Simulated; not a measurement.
Kinetic energies: the exact non-interacting value of the Kohn-Sham orbitals and orbital-free approximations, as 100 (|E| - |E exact|)/|E exact|, negative where the magnitude is too small. Species: Bi [Hg] 6p3; N5+ [He]; In3+ [Kr] 4d10. Calculated with a radial shooting solver on a logarithmic mesh with Libxc functionals: non-relativistic Kohn-Sham, exchange-only PBE, spin-polarised, spherical densities, point nucleus. Every spin shell is full or empty, so the densities are truly spherical. Functionals are evaluated on that one density, not self-consistently.

| functional | Bi | N5+ | In3+ |
|---|---|---|---|
| exact (hartree) | 20094.2 | 44.6591 | 5737.70 |
| Thomas-Fermi | -4.55 | -8.87 | -5.32 |
| von Weizsacker | -65.04 | 0.00 | -58.15 |
| TF + vW/5 | +2.44 | +11.13 | +3.05 |
| APBEK | +0.05 | +1.65 | +0.13 |
| Thakkar | -0.78 | +2.00 | -0.56 |
| Pearson | -0.82 | -2.76 | -0.92 |
| LKT | +15.70 | +61.89 | +19.36 |
| PG1 | +12.23 | +54.48 | +15.22 |

Run times: 3 timed runs behind this took 0.09 to 0.49 s of wall time each, on one thread (processor not recorded).
